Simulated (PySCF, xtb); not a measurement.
W(NH)(S)(F)(OMe) (CH4FNOSW), SMILES C[O][W](=[NH])([F])=[S], multiplicity 1. The values are those of a single conformer.

Harmonic wavenumbers (cm⁻¹) from xtb with GFN2-xTB at its own minimum, in rising order: 36, 60, 75, 140, 173, 190, 229, 242, 391, 396, 493, 543, 652, 905, 1110, 1126, 1129, 1392, 1441, 1444, 2883, 2896, 2927, 3330.

Question: What does PBE-D3(BJ)/def2-SVP run with PySCF 2.14.0 give at its own minimum? (An estimate is asked for; the answer gives what the named calculation found.)

Answer: 58, 104, 110, 169, 202, 213, 257, 294, 511, 544, 575, 599, 667, 979, 1116, 1124, 1141, 1405, 1408, 1413, 2945, 3040, 3054, 3532. Paired by order, the mean absolute difference is 58 cm⁻¹ and the zero-point energies are 34.6 and 36.4 kcal/mol.
